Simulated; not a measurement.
Coupled-cluster diagnostics for TiCp2Me(OMe) (C₁₂H₁₆OTi).

Geometry of the singlet (r2SCAN-D4/def2-SVP):

```xyz
30

Ti   -0.102    0.066    0.028
C    -0.855   -1.716   -1.399
C     0.247   -2.217   -0.669
C     1.403   -1.489   -1.064
C     1.012   -0.540   -2.034
C    -0.385   -0.659   -2.230
H    -1.883   -2.070   -1.333
H     0.218   -3.020    0.066
H     2.405   -1.614   -0.653
H     1.657    0.204   -2.503
H    -0.982   -0.067   -2.923
C    -1.206    1.793    1.297
C    -1.804    0.569    1.685
C    -2.485    0.035    0.562
C    -2.302    0.931   -0.522
C    -1.505    2.013   -0.070
H    -0.555    2.411    1.914
H    -1.758    0.118    2.675
H    -3.044   -0.901    0.541
H    -2.708    0.811   -1.526
H    -1.148    2.846   -0.676
C     0.550   -0.929    1.840
H     0.640   -0.159    2.623
H     1.550   -1.360    1.664
H    -0.110   -1.731    2.211
O     1.287    1.239    0.158
C     2.664    1.336    0.093
H     3.129    0.922    1.011
H     2.978    2.394    0.007
H     3.093    0.786   -0.771
```

Correlated methods freeze 18 core orbitals; core or outer-core shells of Ti are correlated, in sets that lack core-valence functions.

(1) Estimate the CCSD(T) correlation energy, the shares of MP2 and (T), T1 and the reference's ⟨S²⟩ for: charge 0, singlet, own geometry in def2-SVP; and the rough time on 2 threads of AMD EPYC 7R13 on a shared host and a share (18 GiB) of an NVIDIA H100 80GB HBM3.

## Answers

(1) 
```json
{"state": "charge 0, singlet, own geometry", "basis": "def2-SVP", "correlation (eV)": "-64.666", "MP2 share (%)": "93.1", "(T) share (%)": "4.9", "T1": "0.017", "⟨S²⟩ (pure)": "0.00 (0.00)", "wall time": "23 s", "remarks": "restricted SCF unstable"}
```
Customary marks for T1 are 0.02 (closed shells), 0.045 (open shells) and about 0.05 (3d metals). T1 stays under 0.02 throughout.
